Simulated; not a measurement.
`C[SiH](Cl)Cl` + `[CH3][Sb]([NH2])[SH]` → `C[Si](S)(Cl)Cl` + `[CH3][SbH][NH2]`  (redistribution)

Isolated molecules relaxed with PBE0-D4/def2-TZVP; ΔE leaves out vibrations. CCSD(T)/CBS adds triple-zeta CCSD(T) − MP2 to the extrapolated MP2 energy (def2 sets, frozen cores). DFT in def2-TZVPP. def2 core potentials past Kr. For Sb outer-core shells are correlated without core-valence functions, which leaves a few kJ/mol of doubt a bond. One conformer a species, not always the lowest.

```tsv
level	ΔE (kJ/mol)
PBE0-D4	1.5
SCS-MP2/def2-TZVPP	3.0
```

(1) What does CCSD(T)/CBS give? (An estimate is asked.)

Largest T1 diagnostic among the species: 0.013.

## Answers

(1) The calculation gave: +7.1 kJ/mol. The listed levels differ from it by -5.6, -4.1 kJ/mol.

In def2-TZVPP, CCSD(T) changes the Hartree–Fock value by −7.9 kJ/mol (the triples alone add −0.3 kJ/mol) and MP2 changes it by −6.3 kJ/mol. The D4 term adds −3.4 kJ/mol with B3LYP and −1.8 kJ/mol with PBE0; it sums over pairs of atoms, weighted by their polarisabilities, and B3LYP, whose exchange is more repulsive, gets the larger term.

B3LYP here is the variant with VWN-RPA as its local correlation; programs differ in this.

CCSD(T)/CBS has its own doubt, a few kJ/mol and more with outer-core shells, so smaller differences from it don't rank the levels.

Wall times of runs on species here (8 to 10 atoms): PBE0-D4/def2-TZVPP single point (4 runs), 2.4 to 3.8 s each; CCSD(T)/def2-TZVPP single point (4 runs), 69 s to 2.2 min each. They ran on 2 to 4 threads of Arm Neoverse V1 or Arm Neoverse V2 (where recorded). Some hosts were shared, so the times are rough. The program was a development build.
